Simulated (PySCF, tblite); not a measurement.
Isomers of C7H13OPS. Computed values, GFN2-xTB/tblite, gas phase, harmonic and unscaled. The method is semi-empirical: single wavenumbers can be off by several per cent or more. Modes of hydrogen on phosphorus can be 10 to 20 % off. One conformer each.

Electronic energies: PBE0/pcSseg-1 single points on the GFN2-xTB geometries (PySCF, gas phase).

```csv
SMILES,"electronic energy, lowest = 0 (kcal/mol)"
OCCC[P@@]1(=S)C=CCC1,21.3
CCP1(=S)CCC(=O)CC1,0.0
COC[P@H](=S)C1=CCCC1,43.0
CSC[P@@]1(=O)C=C1C(C)C,65.5
COC1=C(C)C[P@@](C)(=S)C1,20.1
COC1=CP(CSC)CC1,49.2
```

**Question.** How do GFN2-xTB zero-point energies change the relative energies?

**Answer.** 
```tsv
SMILES	ZPE (kcal/mol)	of it from modes above 1550 cm⁻¹	electronic (kcal/mol)	with ZPE, lowest = 0 (kcal/mol)	lowest mode (cm⁻¹)	rings
CCP1(=S)CCC(=O)CC1	117.1	57.8	0.0	0.0	50	1
COC1=C(C)C[P@@](C)(=S)C1	115.2	57.8	20.1	18.1	29	1
OCCC[P@@]1(=S)C=CCC1	117.4	58.4	21.3	21.6	67	1
COC[P@H](=S)C1=CCCC1	116.0	56.4	43.0	41.9	36	1
COC1=CP(CSC)CC1	115.4	57.9	49.2	47.5	9	1
CSC[P@@]1(=O)C=C1C(C)C	114.7	58.4	65.5	63.0	26	1
```

The zero-point energies span 2.7 kcal/mol, from `CSC[P@@]1(=O)C=C1C(C)C` to `OCCC[P@@]1(=S)C=CCC1`. The order is unchanged.

**Question.** And how do the electronic energies of GFN2-xTB itself compare?

**Answer.** `CCP1(=S)CCC(=O)CC1` 0.0; `COC1=C(C)C[P@@](C)(=S)C1` 8.1; `OCCC[P@@]1(=S)C=CCC1` 13.0; `COC[P@H](=S)C1=CCCC1` 19.4; `COC1=CP(CSC)CC1` 39.3; `CSC[P@@]1(=O)C=C1C(C)C` 53.8 kcal/mol, lowest = 0. Against the energies above, taken from the same isomer `CCP1(=S)CCC(=O)CC1`, the largest difference is 23.6 kcal/mol.

**Question.** What do entropy and thermal enthalpy add at 298.15 K and 1 bar (rigid rotor, harmonic oscillator, one conformer each)?

**Answer.** 
```
                  SMILES  point group  symmetry number  S (cal/(mol K))  H − H(0) (kcal/mol)  ZPE + H − H(0) − TS (kcal/mol)
      CCP1(=S)CCC(=O)CC1           C1                1            107.4                 8.01                            93.1
COC1=C(C)C[P@@](C)(=S)C1           C1                1            113.5                 8.73                            90.1
    OCCC[P@@]1(=S)C=CCC1           C1                1            104.7                 7.77                            94.0
    COC[P@H](=S)C1=CCCC1           C1                1            111.7                 8.20                            90.9
  CSC[P@@]1(=O)C=C1C(C)C           C1                1            117.1                 9.09                            88.9
```

Not tabulated: `COC1=CP(CSC)CC1` (lowest mode only 9 cm⁻¹).

Wall time of the runs with 23 atoms in the input, where recorded: PBE0/pcSseg-1 NMR shielding in PySCF (6 runs), 64 s to 3.1 min each. They ran on one thread of Arm Neoverse V1 (where recorded). Each time covers all that its run computed. Some hosts were shared with other jobs.
